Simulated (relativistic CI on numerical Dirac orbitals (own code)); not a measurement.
# Inner-shell lines of Gd²⁹⁺

Computed by Dirac-Coulomb-Breit CI, KLI orbitals optimised for each configuration, QED by a radiative potential, unscaled Slater integrals (own radial code, finite nucleus).

Configuration list (outside the closed core 1s2 2s2 3s2 3p6 3d10): 2p⁶4s²4p⁵, 2p⁵4s²4p⁵4d, 2p⁵4s²4p⁵5s, 2p⁵4s²4p⁵5d, 2p⁵4s4p⁶4d, 2p⁵4s4p⁶5d, 2p⁵4s4p⁶5s. Levels of other configurations are missing.

The table holds the strongest lines. The upper levels have an inner-shell vacancy. Auger decay, open to those above the ionisation limit, is not computed, and radiative decays to configurations outside the model are missing too. Absolute energies can be off by a few tenths of a per cent, so close lines can change order. LS names give the leading component, which can be well under half, for lower levels too. Brackets number the levels in order of energy.

| λ (Å) | Upper | Lower | A (s⁻¹) | gA (s⁻¹) |
| --- | --- | --- | --- | --- |
| 1.70585 | 2p⁵4s²4p⁵4d ⁴P1/2 [12] | 2p⁶4s²4p⁵ ²P°3/2 [1] | 2.95e+13 | 5.90e+13 |
| 1.70347 | 2p⁵4s²4p⁵4d ²P1/2 [23] | 2p⁶4s²4p⁵ ²P°3/2 [1] | 1.04e+14 | 2.07e+14 |
| 1.70294 | 2p⁵4s²4p⁵4d ²D5/2 [24] | 2p⁶4s²4p⁵ ²P°3/2 [1] | 2.22e+14 | 1.33e+15 |
| 1.70285 | 2p⁵4s²4p⁵4d ²P1/2 [40] | 2p⁶4s²4p⁵ ²P°1/2 [2] | 1.90e+14 | 3.79e+14 |
| 1.70226 | 2p⁵4s²4p⁵4d ²D3/2 [41] | 2p⁶4s²4p⁵ ²P°1/2 [2] | 2.25e+14 | 8.98e+14 |
| 1.7022 | 2p⁵4s²4p⁵4d ²P3/2 [25] | 2p⁶4s²4p⁵ ²P°3/2 [1] | 2.24e+14 | 8.95e+14 |
| 1.70212 | 2p⁵4s²4p⁵4d ²D5/2 [26] | 2p⁶4s²4p⁵ ²P°3/2 [1] | 2.44e+13 | 1.47e+14 |
| 1.70113 | 2p⁵4s²4p⁵4d ²S1/2 [43] | 2p⁶4s²4p⁵ ²P°1/2 [2] | 6.87e+13 | 1.37e+14 |
| 1.70099 | 2p⁵4s²4p⁵4d ²P3/2 [44] | 2p⁶4s²4p⁵ ²P°1/2 [2] | 2.98e+13 | 1.19e+14 |
| 1.70083 | 2p⁵4s²4p⁵4d ⁴P1/2 [27] | 2p⁶4s²4p⁵ ²P°3/2 [1] | 9.66e+13 | 1.93e+14 |
| 1.70062 | 2p⁵4s²4p⁵4d ⁴D3/2 [29] | 2p⁶4s²4p⁵ ²P°3/2 [1] | 1.66e+13 | 6.64e+13 |
| 1.60938 | 2p⁵4s²4p⁵5d ²D5/2 [87] | 2p⁶4s²4p⁵ ²P°3/2 [1] | 3.14e+13 | 1.89e+14 |
| 1.60924 | 2p⁵4s²4p⁵5d ²S1/2 [89] | 2p⁶4s²4p⁵ ²P°3/2 [1] | 6.40e+13 | 1.28e+14 |
| 1.6092 | 2p⁵4s²4p⁵5d ²P3/2 [90] | 2p⁶4s²4p⁵ ²P°3/2 [1] | 3.59e+13 | 1.43e+14 |
| 1.60862 | 2p⁵4s²4p⁵5d ²D3/2 [93] | 2p⁶4s²4p⁵ ²P°3/2 [1] | 1.19e+13 | 4.76e+13 |
| 1.6086 | 2p⁵4s²4p⁵5d ²P1/2 [94] | 2p⁶4s²4p⁵ ²P°3/2 [1] | 3.28e+13 | 6.56e+13 |
| 1.6083 | 2p⁵4s²4p⁵5d ²D5/2 [95] | 2p⁶4s²4p⁵ ²P°3/2 [1] | 5.98e+13 | 3.59e+14 |
| 1.60825 | 2p⁵4s²4p⁵5d ²P1/2 [115] | 2p⁶4s²4p⁵ ²P°1/2 [2] | 1.09e+14 | 2.19e+14 |
| 1.60823 | 2p⁵4s²4p⁵5d ²D3/2 [116] | 2p⁶4s²4p⁵ ²P°1/2 [2] | 1.08e+14 | 4.33e+14 |
| 1.60815 | 2p⁵4s²4p⁵5d ²P3/2 [96] | 2p⁶4s²4p⁵ ²P°3/2 [1] | 5.67e+13 | 2.27e+14 |
| 1.60764 | 2p⁵4s²4p⁵5d ²D5/2 [97] | 2p⁶4s²4p⁵ ²P°3/2 [1] | 8.91e+12 | 5.35e+13 |
| 1.56203 | 2p⁵4s²4p⁵4d ²P1/2 [146] | 2p⁶4s²4p⁵ ²P°1/2 [2] | 3.02e+13 | 6.04e+13 |
| 1.55858 | 2p⁵4s²4p⁵4d ⁴P1/2 [134] | 2p⁶4s²4p⁵ ²P°3/2 [1] | 1.30e+14 | 2.59e+14 |
| 1.55774 | 2p⁵4s²4p⁵4d ²P3/2 [137] | 2p⁶4s²4p⁵ ²P°3/2 [1] | 1.26e+14 | 5.05e+14 |
| 1.55773 | 2p⁵4s²4p⁵4d ²D5/2 [138] | 2p⁶4s²4p⁵ ²P°3/2 [1] | 1.47e+14 | 8.82e+14 |
| 1.55759 | 2p⁵4s²4p⁵4d ²D3/2 [148] | 2p⁶4s²4p⁵ ²P°1/2 [2] | 1.48e+14 | 5.94e+14 |
| 1.55687 | 2p⁵4s²4p⁵4d ²D3/2 [141] | 2p⁶4s²4p⁵ ²P°3/2 [1] | 1.47e+13 | 5.89e+13 |
| 1.55419 | 2p⁵4s²4p⁵4d ²P1/2 [154] | 2p⁶4s²4p⁵ ²P°1/2 [2] | 1.25e+14 | 2.49e+14 |
| 1.4777 | 2p⁵4s²4p⁵5d ²D3/2 [189] | 2p⁶4s²4p⁵ ²P°1/2 [2] | 3.88e+13 | 1.55e+14 |
| 1.47767 | 2p⁵4s²4p⁵5d ⁴P1/2 [173] | 2p⁶4s²4p⁵ ²P°3/2 [1] | 5.35e+13 | 1.07e+14 |
| 1.47765 | 2p⁵4s²4p⁵5d ⁴F5/2 [174] | 2p⁶4s²4p⁵ ²P°3/2 [1] | 1.69e+13 | 1.02e+14 |
| 1.47749 | 2p⁵4s²4p⁵5d ²P1/2 [190] | 2p⁶4s²4p⁵ ²P°1/2 [2] | 6.55e+13 | 1.31e+14 |
| 1.47742 | 2p⁵4s²4p⁵5d ²D5/2 [175] | 2p⁶4s²4p⁵ ²P°3/2 [1] | 4.61e+13 | 2.77e+14 |
| 1.47734 | 2p⁵4s²4p⁵5d ²P3/2 [176] | 2p⁶4s²4p⁵ ²P°3/2 [1] | 5.28e+13 | 2.11e+14 |
| 1.4765 | 2p⁵4s²4p⁵5d ²D3/2 [194] | 2p⁶4s²4p⁵ ²P°1/2 [2] | 2.53e+13 | 1.01e+14 |

The run behind this took 0.41 s of wall time on one thread (processor not recorded).
